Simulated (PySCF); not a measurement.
C2H2Cl2, charge +1, doublet, at a GFN2-xTB geometry (a state made from the parent by changing its charge; the spin is typed, not shown lowest).

The PySCF input:
```python
from pyscf import gto, scf, dft, solvent

mol = gto.Mole()
mol.atom = '''
    Cl    2.078139    0.337168    0.031689
    C     0.579984   -0.371882   -0.001171
    C    -0.579984    0.371882    0.001171
    Cl   -2.078139   -0.337168   -0.031689
    H     0.545894   -1.459579   -0.024951
    H    -0.545894    1.459579    0.024951
'''
mol.basis = '6-31g*'
mol.charge = 1
mol.spin = 1
mol.verbose = 4
mol.build()

mf = dft.UKS(mol)
mf.xc = 'pbe0'
mf = mf.ddCOSMO()
mf.with_solvent.eps = 7.4257
mf.kernel()
```

What does this run give for the Mulliken (on the basis functions themselves) charges in atom order, HOMO energy, number of basis functions?


The Mulliken (on the basis functions themselves) charges in atom order is Cl1 0.34, C2 -0.18, C3 -0.18, Cl4 0.34, H5 0.34, H6 0.34, the HOMO energy is -10.06 eV and the number of basis functions comes out as 68.

These values belong to the state on which the SCF converged, which isn't shown to be the lowest.
